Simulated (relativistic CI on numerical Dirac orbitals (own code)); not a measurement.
Computed by Dirac-Coulomb-Breit CI, orbitals from a KLI potential per configuration, model QED, unscaled Slater integrals (own radial code, finite nucleus).

The strongest absorption lines from the ground level of an ion, among the configurations computed and to levels below about 5940 eV (vacuum wavelength in Å, gf): 2.1379 (0.96), 2.1410 (1.1), 2.1612 (1.3), 2.1653 (1.4), 2.1681 (1.5), 2.3359 (1.2), 9.2027 (1.9), 9.5581 (1.3).

Q: Which ion is it?
A. No⁷⁷⁺
B. Og⁹³⁺
C. Ds⁸⁵⁺
D. Og⁹¹⁺

A: B. Og⁹³⁺ has 25 electrons and the ground level 3s2 3p6 3d7 4F_9/2; the strongest line goes to 3s2 3p5 3d8 2F°_7/2. The pattern of lines fixes the number of electrons, and along that sequence the line energies rise steadily with the charge (about as its square where n changes within one kind of shell, about linearly where n is kept but much faster in heavy ions where fine structure, which grows about as Z⁴, sets the gap, and irregularly where shells cross), which fixes Z. Configurations outside the model, such as inner-shell arrays, can give stronger lines. At this charge energies of transitions that change n are usually good to better than 1 %, and those within a shell (Δn = 0) to a few per cent.

LS names give the leading component of a level, which can be under half, so a name can repeat, a term be missing and a line seem to break the LS rules.

Run time: the run behind this needed 2 s of wall time on one thread (processor not recorded).
